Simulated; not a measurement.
Geometry optimisation of `CCC(C)(CC(C)(C)C(=O)OC)C(=O)OC` with charge -1.

```yaml
crystal:
  periodic: [false, false, false]
  atoms:
    - {symbol: C, position_ang: [-1.767002, -0.886674, 2.524045]}
    - {symbol: C, position_ang: [-2.016935, -1.324742, 1.081334]}
    - {symbol: C, position_ang: [-1.184682, -0.627317, -0.052733]}
    - {symbol: C, position_ang: [-1.560300, -1.322347, -1.371190]}
    - {symbol: C, position_ang: [0.318789, -0.722790, 0.315046]}
    - {symbol: C, position_ang: [1.419969, -0.293811, -0.707994]}
    - {symbol: C, position_ang: [1.663839, -1.337827, -1.811056]}
    - {symbol: C, position_ang: [1.143122, 1.092311, -1.327831]}
    - {symbol: C, position_ang: [2.719089, -0.209389, 0.118482]}
    - {symbol: O, position_ang: [3.672065, -0.960726, 0.023484]}
    - {symbol: O, position_ang: [2.681840, 0.818692, 1.006053]}
    - {symbol: C, position_ang: [3.839344, 0.957238, 1.835380]}
    - {symbol: C, position_ang: [-1.610715, 0.845915, -0.031203]}
    - {symbol: O, position_ang: [-1.244758, 1.667544, 0.791708]}
    - {symbol: O, position_ang: [-2.508950, 1.142344, -1.005706]}
    - {symbol: C, position_ang: [-2.993545, 2.490265, -0.999249]}
    - {symbol: H, position_ang: [-1.905448, 0.204527, 2.652839]}
    - {symbol: H, position_ang: [-0.741249, -1.133422, 2.863017]}
    - {symbol: H, position_ang: [-2.470847, -1.406358, 3.205072]}
    - {symbol: H, position_ang: [-3.091546, -1.186557, 0.830607]}
    - {symbol: H, position_ang: [-1.823780, -2.415806, 0.982463]}
    - {symbol: H, position_ang: [-2.660298, -1.368869, -1.486585]}
    - {symbol: H, position_ang: [-1.164242, -0.794629, -2.257961]}
    - {symbol: H, position_ang: [-1.168155, -2.358886, -1.377551]}
    - {symbol: H, position_ang: [0.527903, -1.774186, 0.609790]}
    - {symbol: H, position_ang: [0.455086, -0.100444, 1.219735]}
    - {symbol: H, position_ang: [1.821579, -2.345579, -1.380284]}
    - {symbol: H, position_ang: [2.577595, -1.084139, -2.383256]}
    - {symbol: H, position_ang: [0.817864, -1.384898, -2.518852]}
    - {symbol: H, position_ang: [1.985110, 1.398076, -1.981814]}
    - {symbol: H, position_ang: [0.232029, 1.063687, -1.958871]}
    - {symbol: H, position_ang: [1.003705, 1.862754, -0.548597]}
    - {symbol: H, position_ang: [3.986564, 0.055405, 2.464616]}
    - {symbol: H, position_ang: [3.657793, 1.843223, 2.469983]}
    - {symbol: H, position_ang: [4.752158, 1.099283, 1.221555]}
    - {symbol: H, position_ang: [-3.727005, 2.556876, -1.822642]}
    - {symbol: H, position_ang: [-2.163142, 3.207052, -1.162090]}
    - {symbol: H, position_ang: [-3.472862, 2.734229, -0.029784]}
basis:
  gaussian: {orbitals: def2-SVP}
total_charge: -1
magnetization: {spin_polarized: true, initial_magnetization: 1}
hamiltonian: {xc: pbe, dispersion: d4}
scf: {lower_state_search: "off"}
output: {orbitals: {seedname: orbitals}}
relax: {f_tol: 0.03, max_steps: 70}
```

```sh
$ dft run in.yaml --threads 2 --pin off --events-out ev --progress --plain --max-ram 22528MiB --backend cuda --devices 0, --max-vram 18GiB
```

Output, abridged:

```
Functional definition: PBE
mean field -20949.28793929 eV, -769.8721318314 hartree, gradient 1.7e-6 eV, S^2 0.752044; 0 other end points of the search recorded, 0 dependent functions left out
relax step   1: F+E_penalty+E_count = -20950.49903465 eV  Δ(F+E_penalty+E_count) = +0.000e0 eV  max|allowed force component| = 2.616e0 eV/Å  Δτ_max = 0.0000 Å  (47 SCF iters, accepted)
mean field -20949.58349545 eV, -769.8829933201 hartree, gradient 1.7e-6 eV, S^2 0.752220; 0 other end points of the search recorded, 0 dependent functions left out
relax step   2: F+E_penalty+E_count = -20950.78695671 eV  Δ(F+E_penalty+E_count) = -2.879e-1 eV  max|allowed force component| = 9.239e-1 eV/Å  Δτ_max = 0.1624 Å  (28 SCF iters, accepted)
mean field -20949.65789499 eV, -769.8857274527 hartree, gradient 2.9e-6 eV, S^2 0.752421; 0 other end points of the search recorded, 0 dependent functions left out
relax step   3: F+E_penalty+E_count = -20950.86265836 eV  Δ(F+E_penalty+E_count) = -7.570e-2 eV  max|allowed force component| = 4.538e-1 eV/Å  Δτ_max = 0.1946 Å  (28 SCF iters, accepted)
mean field -20949.69258970 eV, -769.8870024599 hartree, gradient 2.4e-6 eV, S^2 0.752436; 0 other end points of the search recorded, 0 dependent functions left out
relax step   4: F+E_penalty+E_count = -20950.89934261 eV  Δ(F+E_penalty+E_count) = -3.668e-2 eV  max|allowed force component| = 2.815e-1 eV/Å  Δτ_max = 0.1949 Å  (28 SCF iters, accepted)
mean field -20949.71619965 eV, -769.8878701094 hartree, gradient 2.4e-6 eV, S^2 0.752409; 0 other end points of the search recorded, 0 dependent functions left out
relax step   5: F+E_penalty+E_count = -20950.92509063 eV  Δ(F+E_penalty+E_count) = -2.575e-2 eV  max|allowed force component| = 2.430e-1 eV/Å  Δτ_max = 0.1962 Å  (28 SCF iters, accepted)
mean field -20949.73001246 eV, -769.8883777209 hartree, gradient 1.7e-6 eV, S^2 0.752392; 0 other end points of the search recorded, 0 dependent functions left out
relax step   6: F+E_penalty+E_count = -20950.93856246 eV  Δ(F+E_penalty+E_count) = -1.347e-2 eV  max|allowed force component| = 2.240e-1 eV/Å  Δτ_max = 0.1950 Å  (26 SCF iters, accepted)
mean field -20949.73631193 eV, -769.8886092223 hartree, gradient 2.3e-6 eV, S^2 0.752376; 0 other end points of the search recorded, 0 dependent functions left out
relax step   7: F+E_penalty+E_count = -20950.94622181 eV  Δ(F+E_penalty+E_count) = -7.659e-3 eV  max|allowed force component| = 1.918e-1 eV/Å  Δτ_max = 0.1231 Å  (23 SCF iters, accepted)
mean field -20949.74296103 eV, -769.8888535719 hartree, gradient 2.7e-6 eV, S^2 0.752364; 0 other end points of the search recorded, 0 dependent functions left out
relax step   8: F+E_penalty+E_count = -20950.95095746 eV  Δ(F+E_penalty+E_count) = -4.736e-3 eV  max|allowed force component| = 1.111e-1 eV/Å  Δτ_max = 0.0830 Å  (22 SCF iters, accepted)
mean field -20949.74476937 eV, -769.8889200272 hartree, gradient 2.5e-6 eV, S^2 0.752353; 0 other end points of the search recorded, 0 dependent functions left out
relax step   9: F+E_penalty+E_count = -20950.95340240 eV  Δ(F+E_penalty+E_count) = -2.445e-3 eV  max|allowed force component| = 3.241e-2 eV/Å  Δτ_max = 0.0714 Å  (23 SCF iters, accepted)
mean field -20949.74599524 eV, -769.8889650773 hartree, gradient 2.2e-6 eV, S^2 0.752353; 0 other end points of the search recorded, 0 dependent functions left out
relax step  10: F+E_penalty+E_count = -20950.95446634 eV  Δ(F+E_penalty+E_count) = -1.064e-3 eV  max|allowed force component| = 4.072e-2 eV/Å  Δτ_max = 0.0660 Å  (23 SCF iters, accepted)
mean field -20949.74711612 eV, -769.8890062689 hartree, gradient 2.8e-6 eV, S^2 0.752350; 0 other end points of the search recorded, 0 dependent functions left out
relax step  11: F+E_penalty+E_count = -20950.95527293 eV  Δ(F+E_penalty+E_count) = -8.066e-4 eV  max|allowed force component| = 4.945e-2 eV/Å  Δτ_max = 0.1022 Å  (22 SCF iters, accepted)
mean field -20949.74763430 eV, -769.8890253116 hartree, gradient 2.6e-6 eV, S^2 0.752352; 0 other end points of the search recorded, 0 dependent functions left out
relax step  12: F+E_penalty+E_count = -20950.95560027 eV  Δ(F+E_penalty+E_count) = -3.273e-4 eV  max|allowed force component| = 1.901e-2 eV/Å  Δτ_max = 0.0257 Å  (24 SCF iters, accepted)
mean field -20949.74792648 eV, -769.8890360488 hartree, gradient 2.7e-6 eV, S^2 0.752349; 0 other end points of the search recorded, 0 dependent functions left out
relax step  13: F+E_penalty+E_count = -20950.95577599 eV  Δ(F+E_penalty+E_count) = -1.757e-4 eV  max|allowed force component| = 1.795e-2 eV/Å  Δτ_max = 0.0355 Å  (23 SCF iters, accepted)
Total energy: -20950.95583043 eV, -769.9334257005 hartree
Atom 0 at    -1.638854    -0.919599     2.654336 Å, force     0.000211     0.000618    -0.000136 eV/Å
Atom 1 at    -1.900997    -1.462176     1.247023 Å, force    -0.001664     0.000274    -0.000629 eV/Å
Atom 2 at    -1.279006    -0.676010     0.042236 Å, force     0.008599     0.002290     0.001248 eV/Å
Atom 3 at    -1.662967    -1.457195    -1.224737 Å, force     0.000381    -0.001690     0.002032 eV/Å
Atom 4 at     0.281959    -0.643347     0.311465 Å, force    -0.006956    -0.001605    -0.005045 eV/Å
Atom 5 at     1.333579    -0.160922    -0.733330 Å, force    -0.001872     0.000402    -0.003920 eV/Å
Atom 6 at     1.506176    -1.122926    -1.920889 Å, force    -0.001583     0.001734     0.002214 eV/Å
Atom 7 at     1.011674     1.263280    -1.244030 Å, force     0.000120    -0.001376     0.000539 eV/Å
Atom 8 at     2.657378    -0.167489     0.029110 Å, force    -0.011912     0.012529     0.006612 eV/Å
Atom 9 at     3.608623    -0.951141    -0.115089 Å, force     0.017947    -0.016756    -0.005981 eV/Å
Atom 10 at     2.684510     0.825479     1.011940 Å, force    -0.001065     0.003806     0.002931 eV/Å
Atom 11 at     3.821289     0.794789     1.844776 Å, force     0.000501     0.000749     0.000486 eV/Å
Atom 12 at    -1.859009     0.731413     0.038297 Å, force    -0.010852    -0.001652    -0.004647 eV/Å
Atom 13 at    -1.625017     1.588412     0.931909 Å, force     0.003668     0.004938     0.004735 eV/Å
Atom 14 at    -2.175392     1.163186    -1.294603 Å, force     0.001950     0.003228     0.000284 eV/Å
Atom 15 at    -2.655583     2.481265    -1.361279 Å, force     0.003251    -0.002126     0.003360 eV/Å
Atom 16 at    -1.885196     0.159812     2.692041 Å, force    -0.000047    -0.000218    -0.000641 eV/Å
Atom 17 at    -0.573554    -1.025662     2.945343 Å, force     0.000149     0.000014     0.000247 eV/Å
Atom 18 at    -2.244434    -1.469381     3.407203 Å, force    -0.000130    -0.000130    -0.000311 eV/Å
Atom 19 at    -2.998677    -1.494445     1.071806 Å, force    -0.000116     0.000276     0.000027 eV/Å
Atom 20 at    -1.542425    -2.518265     1.180308 Å, force     0.000209    -0.000244    -0.000136 eV/Å
Atom 21 at    -2.766791    -1.570655    -1.277558 Å, force     0.001539     0.000191     0.000561 eV/Å
Atom 22 at    -1.351261    -0.933986    -2.146038 Å, force    -0.000338     0.000097     0.000451 eV/Å
Atom 23 at    -1.206105    -2.470080    -1.215038 Å, force    -0.000065     0.000095    -0.000356 eV/Å
Atom 24 at     0.596850    -1.660940     0.640980 Å, force     0.001028    -0.000826     0.001232 eV/Å
Atom 25 at     0.396334     0.031200     1.184596 Å, force     0.000415    -0.000948    -0.001971 eV/Å
Atom 26 at     1.667534    -2.162070    -1.571130 Å, force     0.000291    -0.000082    -0.000195 eV/Å
Atom 27 at     2.399541    -0.837931    -2.513803 Å, force    -0.000745     0.000202     0.000556 eV/Å
Atom 28 at     0.622881    -1.103807    -2.585028 Å, force     0.001033     0.000332     0.000258 eV/Å
Atom 29 at     1.853291     1.651604    -1.856989 Å, force    -0.001065     0.000148     0.000404 eV/Å
Atom 30 at     0.086794     1.265784    -1.858090 Å, force     0.000134     0.001305    -0.001030 eV/Å
Atom 31 at     0.839377     1.951281    -0.394498 Å, force    -0.000096     0.000127    -0.000416 eV/Å
Atom 32 at     3.883544    -0.148791     2.435425 Å, force     0.000118    -0.000444     0.000797 eV/Å
Atom 33 at     3.734194     1.656785     2.536193 Å, force    -0.000193    -0.000697    -0.000437 eV/Å
Atom 34 at     4.767255     0.869788     1.262144 Å, force    -0.000503    -0.000879    -0.000620 eV/Å
Atom 35 at    -2.640551     2.790765    -2.427141 Å, force    -0.000349    -0.001231    -0.001087 eV/Å
Atom 36 at    -2.038019     3.174275    -0.748757 Å, force    -0.002550    -0.001649    -0.001903 eV/Å
Atom 37 at    -3.708961     2.557721    -0.979144 Å, force     0.000558    -0.000803     0.000488 eV/Å
Dipole moment:     0.052397    -0.091470    -0.062638 e Å
Checks for a lower state left out: stability, starts, cluster_reference, orbital_swaps, neighbouring_geometries, increment
```

It took 54 s on 2 threads of AMD EPYC 7R13 on a shared host and a share (18 GiB) of an NVIDIA H100 80GB HBM3.

The highest occupied level of the relaxed charge -1 doublet lies above zero (up to 2.73 eV). By energy differences it is unbound by 1.14 eV (each at its own geometry, against the charge 0 singlet, at PBE0-D4/def2-TZVP) and held by the finite basis.
